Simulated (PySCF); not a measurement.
Dipole moment (D) of eight silicon and germanium compounds: PBE beside ωB97X, computed with PySCF for isolated molecules in the bases named; differences from unrounded values. The eight are the first of their class met in an unordered collection, after screening for sound electronic states; none was chosen by its value, except that the dipole had to exceed 0.05 D. Each molecule has one DFT geometry for both levels.

| molecule | basis | ωB97X | PBE | difference |
|---|---|---|---|---|
| CH2ClFO2Si, SMILES O=CO[Si@@H](F)Cl | def2-TZVP | 2.75 | 2.50 | -0.25 |
| FH5O3Si2, SMILES O[Si]([SiH2]F)(O)O | def2-TZVP | 1.83 | 1.83 | 0.00 |
| B(Me)2(SiH3) (C2H9BSi), SMILES [SiH3]B(C)C | def2-TZVP | 1.38 | 1.43 | 0.05 |
| BrH3SeSi, SMILES [Se]([SiH3])Br | def2-TZVPD | 1.63 | 1.40 | -0.23 |
| C3H6F2Si, SMILES C/C=C(\F)[SiH2]F | def2-TZVP | 0.84 | 0.92 | 0.08 |
| H4S3Si, SMILES S[SiH](S)S | def2-TZVP | 1.08 | 0.94 | -0.14 |
| C2H5ClFNSi, SMILES C/N=C/[Si@H](F)Cl | def2-TZVP | 2.45 | 2.41 | -0.03 |
| C2H5FSi2, SMILES F[Si@H](C#C)[SiH3] | def2-TZVP | 1.79 | 1.67 | -0.12 |

PBE lies below ωB97X in 5 and above it in 2 of the eight; the mean signed difference is -0.08 and the largest -0.25 D.
